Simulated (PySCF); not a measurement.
Bonds: Cu1-As2 2.307 Å, Cu1-C6 1.869 Å, C6-N7 1.165 Å. As2 carries H3, H4, H5.

Geometry: PBE0-D3(BJ)/def2-SVP; GIAO shifts from PySCF 2.14.0 with density-fitted response routines, gas phase, non-relativistic, averaged over equivalent atoms.

At B3LYP/pcSseg-1 (pcSseg-2 on Cu) (163 basis functions, 14 s wall time on 1 thread of an Arm Neoverse V2, shared host):
```csv
atoms,δ (ppm)
As2,131.7
H3/H4/H5,3.59
C6,133.2
N7,355.4
```

Scale: AsH3 for 75As (1863.78 ppm); 1H (31.38 ppm), 13C (179.24 ppm) vs TMS; NH3 for 15N (263.54 ppm) (reference shieldings calculated alike).

**Question.** Estimate the result of repeating the calculation with PBE0/pcSseg-1 (pcSseg-2 on Cu).

**Answer.** 
```tsv
atoms	δ at PBE0/pcSseg-1 (pcSseg-2 on Cu)	change
As2	130.6	-1.1
H3/H4/H5	3.65	+0.06
C6	136.1	+2.9
N7	354.9	-0.5
```

Shifts are taken against calculated references (same method and geometry level): 75As (σref 1910.42) against AsH3; 1H (σref 31.27), 13C (σref 184.41) against TMS; NH3 for 15N (σref 265.67).

The largest change is at C6 (carbon bonded to Cu, N). Cost: 163 basis functions, 18 s wall time on 1 thread of an Arm Neoverse V2, shared host.

Relativistic effects, spin–orbit coupling among them, are left out; they matter for As and for the light atoms bonded to it. Experimental scales use liquid or dissolved standards, which lie at an offset from isolated NH3 (liquid NH3: subtract about 20 ppm). Unscaled 15N shifts of sp2 nitrogen come out 20 to 40 ppm too high even then.
